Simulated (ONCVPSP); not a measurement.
# Cr (Z = 24): ONCV pseudisation with PBE, scalar-relativistic reference atom.

```json
{
 "Element": "Cr",
 "Generator": "ONCVPSP 4.0.1",
 "Type": "optimised norm-conserving Vanderbilt (ONCV)",
 "Functional": "PBE",
 "Relativity": "scalar-relativistic",
 "Frozen core": "[Ne]",
 "Valence charge": "14",
 "Reference configuration": "3s2 3p6 3d6",
 "Partial waves": "3s: rc 0.90 bohr, ncon 5, nbas 8, qcut 8.4 1/bohr, 2 projectors, debl 3.4 Ha; 3p: rc 1.25 bohr, ncon 4, nbas 8, qcut 13 1/bohr, 2 projectors, debl 0.4 Ha; 3d: rc 1.95 bohr, ncon 4, nbas 9, qcut 7.7 1/bohr, 2 projectors, debl 3.7 Ha",
 "Local potential": "polynomial inside 0.75 bohr (lpopt 2, dvloc0 4 Ha)",
 "Core correction": "polynomial model core, fcfact 0.75"
}
```

All-electron outer shells of the reference configuration (PBE, scalar-relativistic, ld1.x):

```json
{"shell": "3s", "level (eV)": "-71.77", "outermost node (bohr)": "0.36", "outermost maximum (bohr)": "0.78"}
{"shell": "3p", "level (eV)": "-43.31", "outermost node (bohr)": "0.33", "outermost maximum (bohr)": "0.80"}
{"shell": "3d", "level (eV)": "-1.33", "outermost node (bohr)": "–", "outermost maximum (bohr)": "0.86"}
```

Problem. Does this generation succeed?

Solution. No. ONCVPSP 4.0.1 stopped with "sratom123: lschfb convergence ERROR n,l,iter= 3 2 4": the all-electron bound-state solver failed for one shell.

The ONCVPSP run behind this lasted 0.04 s of wall time on one thread (processor not recorded).
